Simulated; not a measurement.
Question: Valence configurations of Hs+ (all share [Rn]). Calculated with a radial shooting solver on a logarithmic mesh with Libxc functionals: scalar-relativistic Kohn-Sham, PBE, spin-polarised, spherical densities, finite nucleus; open shells are filled with parallel spins first (spin-orbit coupling, left out, can overturn this in heavy ions); Fermi nuclear charge, rms radius 5.97 fm (estimated from 0.836 A^(1/3) + 0.57 fm). Order these by energy: 5f14 6d4 7s2 7p1; 5f14 6d5 7s1 7p1; 5f14 6d6 7s1; 5f14 6d5 7s2; 5f14 6d3 7s2 7p2; 5f13 6d6 7s2; 5f13 6d5 7s2 7p1; 5f12 6d6 7s2 7p1; 5f14 6d7; 5f13.5 6d5 7s1 7p1.5.

Answer: From the lowest, in eV above it: 5f14 6d5 7s2 0.000; 5f14 6d6 7s1 1.972; 5f14 6d5 7s1 7p1 6.159; 5f14 6d7 6.301; 5f14 6d4 7s2 7p1 8.342; 5f14 6d3 7s2 7p2 18.083; 5f13.5 6d5 7s1 7p1.5 29.919; 5f13 6d6 7s2 42.308; 5f13 6d5 7s2 7p1 48.886; 5f12 6d6 7s2 7p1 97.035. NIST lists [Rn] 5f14 6d5 7s2 as the ground configuration; this level of theory agrees among the configurations tried. The energies are those of spherical high-spin densities, not of single terms.

Run times: 10 timed runs behind this needed 0.34 to 0.38 s of wall time each (median 0.35 s), on one thread (processor not recorded).
